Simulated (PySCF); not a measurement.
A series of related molecules.

All values: PBE0/def2-SVPD (PySCF) at PBE0-D3(BJ)/def2-SVP geometries, gas phase, one conformer each. Core orbitals are frozen in the response; Δα² is half the sum of the squared differences of the principal polarisabilities. Atoms past krypton carry effective core potentials.

(1) Rank by mean static polarisability, highest first.
A. trans-Zr(NCMe)2Cl4 (`CC#[N]->[Zr]([Cl])([Cl])([Cl])([Cl])<-[N]#CC`)
B. cis-Zr(NH3)2Cl4 (`[NH3]->[Zr](<-[NH3])([Cl])([Cl])([Cl])[Cl]`)
C. cis-Zr(H2O)2Cl4 (`[OH2]->[Zr](<-[OH2])([Cl])([Cl])([Cl])[Cl]`)
D. cis-Zr(PH3)2Cl4 (`[PH3]->[Zr](<-[PH3])([Cl])([Cl])([Cl])[Cl]`)

(2) Rank by polarisability anisotropy Δα, lowest first.
A. `[PH3]->[Zr](<-[PH3])([Cl])([Cl])([Cl])[Cl]` (cis-Zr(PH3)2Cl4)
B. `CC#[N]->[Zr]([Cl])([Cl])([Cl])([Cl])<-[N]#CC` (trans-Zr(NCMe)2Cl4)
C. `[OH2]->[Zr](<-[OH2])([Cl])([Cl])([Cl])[Cl]` (cis-Zr(H2O)2Cl4)
D. `[NH3]->[Zr](<-[NH3])([Cl])([Cl])([Cl])[Cl]` (cis-Zr(NH3)2Cl4)

(3) Rank by vertical ionisation energy (ΔSCF), highest first.
A. cis-Zr(PH3)2Cl4, `[PH3]->[Zr](<-[PH3])([Cl])([Cl])([Cl])[Cl]`
B. cis-Zr(NH3)2Cl4, `[NH3]->[Zr](<-[NH3])([Cl])([Cl])([Cl])[Cl]`
C. cis-Zr(H2O)2Cl4, `[OH2]->[Zr](<-[OH2])([Cl])([Cl])([Cl])[Cl]`

## Answers

(1) A (25.03 Å³), D (23.58 Å³), B (18.37 Å³), C (17.14 Å³).

(2) D (1.49 Å³), C (1.96 Å³), A (2.36 Å³), B (5.83 Å³).

(3) C (10.46 eV), B (10.22 eV), A (9.88 eV).

All values together:

| SMILES | formula | μ (D) | HOMO (eV) | LUMO (eV) | α (Å³) | Δα (Å³) | electrons | α per electron (Å³) | ΔSCF removal energy (eV) |
| --- | --- | --- | --- | --- | --- | --- | --- | --- | --- |
| [OH2]->[Zr](<-[OH2])([Cl])([Cl])([Cl])[Cl] | Cl4H4O2Zr | 5.62 | -8.73 | -2.20 | 17.14 | 1.96 | 128 | 0.134 | 10.46 |
| [NH3]->[Zr](<-[NH3])([Cl])([Cl])([Cl])[Cl] | Cl4H6N2Zr | 7.36 | -8.52 | -2.07 | 18.37 | 1.49 | 128 | 0.144 | 10.22 |
| CC#[N]->[Zr]([Cl])([Cl])([Cl])([Cl])<-[N]#CC | C4H6Cl4N2Zr | 0.35 | -7.38 | -2.16 | 25.03 | 5.83 | 152 | 0.165 | – |
| [PH3]->[Zr](<-[PH3])([Cl])([Cl])([Cl])[Cl] | Cl4H6P2Zr | 6.04 | -8.36 | -2.53 | 23.58 | 2.36 | 144 | 0.164 | 9.88 |

A dash marks a removal energy that wasn't run or isn't settled.

Run times: 4 timed runs behind this (TDDFT PBE0/def2-SVPD; inputs of 11 to 17 atoms) took 2.8 to 11 min of wall time each, on one thread of Arm Neoverse V2 or Intel Xeon at 2.5 GHz. The hosts were shared with other jobs.
